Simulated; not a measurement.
Reactions of `C=CC[O][AlH2]`.

Computed with an electronic-structure code on PBE0-D4/def2-TZVP structures; ΔE is electronic, products minus reactants. CCSD(T)/CBS adds triple-zeta CCSD(T) − MP2 to the extrapolated MP2 energy (def2 sets, frozen cores). This one scheme is used for every species. Elements past krypton have def2 core potentials. For Ge, Sn outer-core shells are correlated without core-valence functions, which leaves a few kJ/mol of doubt a bond. Scalar relativity is left out up to krypton. Each species was taken in one conformer, which may not be the lowest. Close contacts that the SMILES don't draw, and that count in the energies: S···Al 2.50 Å in `[AlH2][O]CS[SiH3]`.

```json
{"reaction": "`C=CC[O][AlH2]` + `CC(=N)O` → `C/C(O)=[N]\\[AlH2]` + `C=CCO`", "CCSD(T)/CBS(def2) (kJ/mol)": "?"}
{"reaction": "`C=CC[O][AlH2]` + `[SH][SnH3]` → `[AlH2][S][SnH3]` + `C=CCO`", "CCSD(T)/CBS(def2) (kJ/mol)": "4"}
{"reaction": "`C=CC[O][AlH2]` + H₂ → `C=CC` + `[OH][AlH2]`", "CCSD(T)/CBS(def2) (kJ/mol)": "-112"}
{"reaction": "`C=CC[O][AlH2]` + `O[SiH2][GeH2][OH]` → `C=C[SiH](O)[GeH2][OH]` + `C[O][AlH2]`", "CCSD(T)/CBS(def2) (kJ/mol)": "-37"}
{"reaction": "`C=CC[O][AlH2]` + `C#CCO` → `C#CCOC=C` + `C[O][AlH2]`", "CCSD(T)/CBS(def2) (kJ/mol)": "?"}
{"reaction": "`C=CC[O][AlH2]` + `SBS` → `[AlH2][S]BS` + `C=CCO`", "CCSD(T)/CBS(def2) (kJ/mol)": "31"}
{"reaction": "`C=CC[O][AlH2]` + `[SiH3]S` → `[AlH2][O]CS[SiH3]` + `C=C`", "CCSD(T)/CBS(def2) (kJ/mol)": "-4"}
{"reaction": "`C=CC[O][AlH2]` + `N[SiH2]F` → `F[SiH2][NH][AlH2]` + `C=CCO`", "CCSD(T)/CBS(def2) (kJ/mol)": "31"}
{"reaction": "`C=CC[O][AlH2]` + `N[SiH3]` → `C=CCN[SiH3]` + `[OH][AlH2]`", "CCSD(T)/CBS(def2) (kJ/mol)": "-19"}
{"reaction": "`C=CC[O][AlH2]` + `[SiH3]N[SiH3]` → `[AlH2][N]([SiH3])[SiH3]` + `C=CCO`", "CCSD(T)/CBS(def2) (kJ/mol)": "?"}
```

**Question.** Fill in the missing values. (Estimate.)

**Answer.** Computed: `C=CC[O][AlH2]` + `CC(=N)O` → `C/C(O)=[N]\[AlH2]` + `C=CCO`: +46.3 kJ/mol; `C=CC[O][AlH2]` + `C#CCO` → `C#CCOC=C` + `C[O][AlH2]`: +28.6 kJ/mol; `C=CC[O][AlH2]` + `[SiH3]N[SiH3]` → `[AlH2][N]([SiH3])[SiH3]` + `C=CCO`: +28.0 kJ/mol.

Largest T1 diagnostic: 0.014, for `SBS`.

Wall-clock times of runs on species here (2 to 14 atoms): PBE0-D4/def2-TZVP relaxation (25 runs), 0.15 to 67 s each on 2 to 4 threads, plus one NVIDIA H100 GPU for one of the runs; PBE0-D4/def2-TZVP vibrational analysis (21 runs), 0.15 s to 4.2 min each on 2 to 4 threads. They ran on various AMD EPYC, Arm Neoverse and Intel Xeon processors (where recorded). Some hosts and some GPUs were shared with other jobs. The program was a development build.
